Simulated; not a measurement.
La4+, 53 electrons, occupied as [Kr] 4d10 5s1.5 5p5 4f0.5 (fractional occupations, a model configuration). Calculated with a radial shooting solver on a logarithmic mesh with Libxc functionals: Dirac Kohn-Sham, LDA (Slater exchange, Perdew-Wang correlation), spin-unpolarised, spherical densities, point nucleus; open shells are shared between the two j in proportion to 2j + 1.

Unscreened Slater integrals over Kohn-Sham orbitals (cm^-1). Large and small components are both included. Empty in this configuration: 5d3/2.

\begin{tabular}{lr}
integral & value \\ \hline
F0(4f7/2,4f7/2) & 185340 \\
F2(4f7/2,4f7/2) & 86914 \\
F4(4f7/2,4f7/2) & 54260 \\
F6(4f7/2,4f7/2) & 38954 \\
F0(4f7/2,4f5/2) & 186000 \\
F2(4f7/2,4f5/2) & 87223 \\
F4(4f7/2,4f5/2) & 54454 \\
G2(4f7/2,4f5/2) & 87111 \\
G4(4f7/2,4f5/2) & 54387 \\
G6(4f7/2,4f5/2) & 39047 \\
F0(4f7/2,5p3/2) & 132110 \\
F2(4f7/2,5p3/2) & 51155 \\
G2(4f7/2,5p3/2) & 29859 \\
G4(4f7/2,5p3/2) & 22814 \\
F0(4f7/2,5p1/2) & 136010 \\
G4(4f7/2,5p1/2) & 24810 \\
F0(4f7/2,5d3/2) & 109350 \\
F2(4f7/2,5d3/2) & 35268 \\
G3(4f7/2,5d3/2) & 15869 \\
G5(4f7/2,5d3/2) & 12103 \\
F0(4f5/2,4f5/2) & 186670 \\
F2(4f5/2,4f5/2) & 87539 \\
F4(4f5/2,4f5/2) & 54652 \\
F0(4f5/2,5p3/2) & 132330 \\
F2(4f5/2,5p3/2) & 50982 \\
G2(4f5/2,5p3/2) & 29540 \\
G4(4f5/2,5p3/2) & 22607 \\
F0(4f5/2,5p1/2) & 136250 \\
G2(4f5/2,5p1/2) & 32470 \\
F0(4f5/2,5d3/2) & 109470 \\
F2(4f5/2,5d3/2) & 35085 \\
G1(4f5/2,5d3/2) & 19440 \\
G3(4f5/2,5d3/2) & 15682 \\
F0(5p3/2,5p3/2) & 113650 \\
F2(5p3/2,5p3/2) & 61801 \\
F0(5p3/2,5p1/2) & 115750 \\
G2(5p3/2,5p1/2) & 62549 \\
F0(5p3/2,5d3/2) & 99010 \\
F2(5p3/2,5d3/2) & 50744 \\
G1(5p3/2,5d3/2) & 61011 \\
G3(5p3/2,5d3/2) & 38317 \\
F0(5p1/2,5p1/2) & 118020 \\
F0(5p1/2,5d3/2) & 100230 \\
G1(5p1/2,5d3/2) & 58614 \\
F0(5d3/2,5d3/2) & 89582 \\
F2(5d3/2,5d3/2) & 48179 \\
\end{tabular}

Timing: the run behind this took 0.23 s on one thread of Arm Neoverse N1. The host was shared with other jobs, which can slow a run.
